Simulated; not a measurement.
Basis-set series for C2H6MoO4 (`C[O][Mo](=[O])(=[O])[O]C`). Charge 0, multiplicity 1. Mo: def2 effective core potential. The structure was optimised at the PBE0-D4/def2-TZVP level. It is one conformer, not always the lowest.

```tsv
functional	basis	functions	energy (Eh)	HOMO (eV)	LUMO (eV)
PBE0-D4	def2-SVP	145	-448.34726	-8.68	-1.75
PBE0-D4	def2-TZVPP	326	-448.82546	-8.73	-1.74
ωB97M-V	def2-SVP	145	-448.52278	-10.99	0.37
ωB97M-V	def2-TZVPP	326	-449.01520	-11.05	0.38
```

Task: Give the rows for def2-QZVPP. (An estimate is asked.)

Result: the program gave:
| functional | basis | functions | energy (Eh) | HOMO (eV) | LUMO (eV) |
| --- | --- | --- | --- | --- | --- |
| PBE0-D4 | def2-QZVPP | 603 | -448.85058 | -8.75 | -1.76 |
| ωB97M-V | def2-QZVPP | 603 | -449.03957 | -11.08 | 0.33 |

Positive LUMOs are unbound and depend on the basis.

Wall-clock time of a run on this molecule: PBE0-D4/def2-TZVP vibrational analysis, 2.2 min. It ran on one NVIDIA H100 GPU, with 2 threads of AMD EPYC 7R13. Shared host and GPU; development build.
